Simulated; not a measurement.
Species: Ni XIV. Configuration: [Ne] 3s2 3p3.

Method: Dirac Kohn-Sham, LDA (Slater exchange, Perdew-Wang correlation), spin-unpolarised, spherical densities, finite nucleus; open shells fill j = l - 1/2 first; Fermi nuclear charge, rms radius 3.7757 fm; computed with a radial shooting solver on a logarithmic mesh with Libxc functionals.

Energy parts (hartree):
| part | energy |
|---|---|
| total | -1441.71839 |
| kinetic | 1466.49439 |
| electron-nucleus | -3230.53634 |
| Hartree | 370.49507 |
| exchange-correlation | -48.17151 |

Orbitals (lengths in bohr, moments of r in powers of bohr; <r^-3> diverges for s and p1/2):
| orbital | occ. | eigenvalue (hartree) | <r^-3> | small-component weight |
|---|---|---|---|---|
| 1s1/2 | 2 | -316.1665 | - | 1.01e-02 |
| 2s1/2 | 2 | -50.78627 | - | 1.93e-03 |
| 2p1/2 | 2 | -46.31375 | - | 1.91e-03 |
| 2p3/2 | 4 | -45.66434 | 613.6 | 1.88e-03 |
| 3s1/2 | 2 | -16.42226 | - | 5.87e-04 |
| 3p1/2 | 2 | -15.00153 | - | 5.61e-04 |
| 3p3/2 | 1 | -14.87561 | 119.7 | 5.55e-04 |

The highest occupied level is 3p3/2 at -404.79 eV. The electron density at the nucleus is 1.961e+04 e/bohr^3. The density falls to 0.001 e/bohr^3 at r = 1.60 bohr. For comparison, the ionisation energy in NIST's Atomic Spectra Database is 429 eV (semi-empirical). In exact Kohn-Sham theory the highest level is minus the ionisation energy, but local and semilocal functionals leave it too shallow, through self-interaction and a potential that decays too fast; potentials with the right tail come closer.

Beside tabulated values, note that spin-unpolarised runs miss the spin-polarisation part of the exchange energy of open shells.

Cost: the run behind this needed 0.06 s (wall time) on one thread (processor not recorded).
